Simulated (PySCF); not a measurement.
A GIAO shielding run with PySCF 2.14 (density fitting, non-relativistic, gas phase) on `CCC1(N[SiH2]S)CC1`, C5H13NSSi:

```
$ OMP_NUM_THREADS=1 python probes_run.py task.json out

{"job": {"kind": "nmr", "xc": "PBE0", "basis": "pcSseg-1"}, "charge": 0, "multiplicity": 1}
C     -1.940309    -1.391463    -0.002425
C     -1.517996    -0.236090    -0.905376
C     -0.306521     0.486455    -0.344687
N      0.859822    -0.336502    -0.302928
Si     1.976252    -0.479439     0.976271
S      3.392639    -1.968854     0.334625
C     -0.514553     1.485415     0.747428
C     -0.130271     1.955478    -0.627568
H     -1.120525    -2.094939     0.120047
H     -2.219500    -1.018501     0.980257
H     -2.790259    -1.918151    -0.429284
H     -2.341736     0.471868    -1.009113
H     -1.278900    -0.618514    -1.902259
H      1.020463    -0.821034    -1.174638
H      1.396529    -1.029724     2.194762
H      2.757868     0.730865     1.245438
H      4.045984    -1.203458    -0.525224
H      0.220398     1.554262     1.532130
H     -1.525082     1.663572     1.083160
H      0.876499     2.318557    -0.766713
H     -0.869724     2.467139    -1.224375
```

Hardware: 1 thread of an Arm Neoverse N1, shared host. The job also computes population analyses, field gradients, ring-centre shieldings.

(1) How large is the calculation?

(2) How long does it take, and how much memory does it need?

## Answers

(1) 80 electrons, 215 basis functions and 1155 auxiliary functions.

(2) 92 s of wall time, with 12 SCF cycles and 4 response iterations; peak memory 1 GiB. Times on a shared host scatter by some tens of per cent.
